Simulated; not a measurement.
Values are calculated unless marked as measured or tabulated.
Fm46+, 54 electrons, occupied as [Kr] 4d10 4f8 (the NIST ground configuration).

Code: a radial shooting solver on a logarithmic mesh with Libxc functionals. Model: non-relativistic Kohn-Sham, LDA (Slater exchange, Perdew-Wang correlation), spin-unpolarised, spherical densities, point nucleus; relativity is left out, which matters for an element this heavy.

Energy parts (eV):
part                       energy
total                  -816157.54
kinetic                 816013.63
electron-nucleus      -1826054.62
Hartree                 204964.38
exchange-correlation    -11080.93

Orbitals (lengths in bohr, moments of r in powers of bohr):
[
 {"orbital": "1s", "occ.": "2", "eigenvalue (eV)": "-121324.1", "<r^2>": "0.0003053"},
 {"orbital": "2s", "occ.": "2", "eigenvalue (eV)": "-22985.21", "<r^2>": "0.004654"},
 {"orbital": "2p", "occ.": "6", "eigenvalue (eV)": "-22366.25", "<r^2>": "0.003408"},
 {"orbital": "3s", "occ.": "2", "eigenvalue (eV)": "-7329.575", "<r^2>": "0.02738"},
 {"orbital": "3p", "occ.": "6", "eigenvalue (eV)": "-7024.303", "<r^2>": "0.02484"},
 {"orbital": "3d", "occ.": "10", "eigenvalue (eV)": "-6454.645", "<r^2>": "0.01861"},
 {"orbital": "4s", "occ.": "2", "eigenvalue (eV)": "-3148.644", "<r^2>": "0.1109"},
 {"orbital": "4p", "occ.": "6", "eigenvalue (eV)": "-3003.509", "<r^2>": "0.1090"},
 {"orbital": "4d", "occ.": "10", "eigenvalue (eV)": "-2735.331", "<r^2>": "0.1028"},
 {"orbital": "4f", "occ.": "8", "eigenvalue (eV)": "-2374.959", "<r^2>": "0.08549"}
]

The highest occupied level is 4f at -2375.0 eV. Virial ratio -V/T = 2.00018.

Run time: the run behind this took 0.09 s on one thread (processor not recorded).
